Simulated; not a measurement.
```yaml
crystal:
  periodic: [false, false, false]
  atoms:
    - {symbol: W, position_ang: [0.725642, -1.273839, -0.791029]}
    - {symbol: W, position_ang: [-1.323527, 0.161777, -1.460876]}
    - {symbol: W, position_ang: [0.369566, 0.874993, 0.478551]}
    - {symbol: W, position_ang: [-1.569463, -0.734987, 0.831079]}
    - {symbol: S, position_ang: [-0.553783, 2.298921, -1.194686]}
    - {symbol: S, position_ang: [-0.535845, -2.769547, 0.606037]}
    - {symbol: S, position_ang: [-3.406431, -0.368607, -0.560888]}
    - {symbol: S, position_ang: [2.542437, -0.925102, -1.881465]}
    - {symbol: S, position_ang: [1.791292, 0.394454, 2.294929]}
    - {symbol: S, position_ang: [1.960122, 2.341947, 1.678359]}
basis:
  gaussian: {orbitals: def2-TZVP, initial_orbitals: start.molden}
total_charge: 1
magnetization: {spin_polarized: true, initial_magnetization: 1}
hamiltonian: {xc: {name: CAM-B3LYP}, dispersion: d4}
scf: {omitted_lower_state_checks: [starts]}
output: {orbitals: {seedname: orbitals}}
```

The file start.molden holds the orbitals of an earlier run on this structure, at another level or in another basis.

```sh
$ dft run in.yaml --threads 4 --pin off --events-out ev --progress --plain --max-ram 6963MiB
```

Q: Does this run fit into the memory that it is given?

A: No. It has 382 basis functions, and the program plans for 9 GiB where 7 GiB are given.

Timing: the CAM-B3LYP-D4/def2-TZVP single point behind this (10 atoms in its input) lasted 9 s of wall time on 4 threads of Arm Neoverse V1. The host was shared, so the time is rough. The program was a development build.
